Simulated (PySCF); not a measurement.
## Computed properties of C₅H₅F, SMILES C(#C)[C@@H](C=C)F

C₅H₅F, SMILES C#C[C@H](F)C=C. The structure is a stationary point at PBE0-D3(BJ)/def2-SVP. The structure was generated by enumeration; whether it is a known compound was not checked. One conformer was computed; it need not be the lowest. All values are computed for the isolated molecule unless a solvent is named; none is compared with measurement here.

**Structure.** All 27 harmonic modes at PBE0-D3(BJ)/def2-SVP (PySCF) are real, so it is a minimum. With heavy atoms numbered as in [CH:1]#[C:2][C@H:3]([F:4])[CH:5]=[CH2:6], the shortest bond between them is C1–C2 at 1.210 Å and the longest C3–C5 at 1.504 Å.

**Vibrations.** The strongest infrared lines (harmonic, unscaled, degenerate partners summed) lie at 1172 cm⁻¹ (85 km/mol, C 54 %, H 27 %, F 20 %), 3488 cm⁻¹ (72 km/mol, H 85 %, C 15 %), 693 cm⁻¹ (45 km/mol, H 61 %, C 31 %). The softest mode is at 94 cm⁻¹ and the zero-point energy is 51.7 kcal/mol.

**Electronic structure.** r2SCAN/def2-TZVP (PySCF) places the frontier levels at -6.96 and -0.99 eV, a gap of 5.97 eV, and gives a dipole moment of 1.59 D and a mean polarisability of 58.1 bohr³. PBE/def2-TZVP (PySCF) at the same geometry gives -6.74 and -1.22 eV, so its gap is 0.45 eV narrower. An orbital gap is neither the optical nor the fundamental gap.

**Excitations.** TDA-M06-2X/def2-SVPD (PySCF) has S1 at 5.86 eV (212 nm, f = 0.000, dark); the most intense of the 10 singlets computed lies at 8.17 eV (f = 0.28). T1 (TDA) is at 4.82 eV, 1.04 eV under S1. TDA-PBE/def2-SVPD (PySCF) puts S1 at 5.77 eV. No vertical singlet excitation falls in the visible range (under 3.1 eV).

**NMR.** GIAO shifts at KT2/pcSseg-1 (PySCF) (non-relativistic, atoms alike by connectivity averaged): ¹³C from 76.9 to 135.2 ppm against TMS; ¹H from 3.0 to 6.1 ppm against TMS; the ¹⁹F isotropic shielding, not converted to a shift, is 377.7 ppm.
